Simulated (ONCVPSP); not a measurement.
# Building the ONCV potential for uranium (PBE, scalar-relativistic).

| Quantity | Value |
| --- | --- |
| Element | uranium (U) |
| Generator | ONCVPSP 4.0.1 |
| Type | optimised norm-conserving Vanderbilt (ONCV) |
| Functional | PBE |
| Relativity | scalar-relativistic |
| Frozen core | [Xe] 4f14 5d10 |
| Valence charge | 14 |
| Reference configuration | 5f3 6s2 6p6 6d1 (charge +2) |
| Partial waves | 6s: rc 1.45 bohr, ncon 5, nbas 8, qcut 5.6 1/bohr, 3 projectors, debl 2.9 Ha; 6p: rc 2.60 bohr, ncon 3, nbas 6, qcut 5.3 1/bohr, 3 projectors, debl 1.4 Ha; 6d: rc 3.90 bohr, ncon 4, nbas 8, qcut 4.1 1/bohr, 2 projectors, debl 0.4 Ha; 5f: rc 1.60 bohr, ncon 4, nbas 9, qcut 10.3 1/bohr, 3 projectors, debl 0.6 Ha |
| Local potential | polynomial inside 1.40 bohr (lpopt 5, dvloc0 0 Ha) |
| Core correction | Teter function, fcfact 2.5, rcfact 1.55 |

All-electron outer shells of the reference configuration (PBE, scalar-relativistic, ld1.x):

| shell | level (eV) | outermost node (bohr) | outermost maximum (bohr) |
| --- | --- | --- | --- |
| 6s | -60.96 | 0.78 | 1.35 |
| 6p | -36.28 | 0.89 | 1.61 |
| 5f | -16.33 | 0.44 | 1.05 |
| 7s | -14.91 | 1.73 | 3.21 |
| 6d | -14.18 | 1.07 | 2.29 |
| 7p | -10.12 | 2.15 | 4.12 |

(1) Does the generator finish with these settings?

## Answers

(1) No. ONCVPSP 4.0.1 stopped with "ERROR pspot: first pseudo wave function has node, program will stop": the optimised pseudo-wave of the first projector has a node, so the radial equation cannot be inverted for a potential. It happened in the s channel.

Timing: the ONCVPSP run behind this lasted 0.3 s of wall time on one thread (processor not recorded).
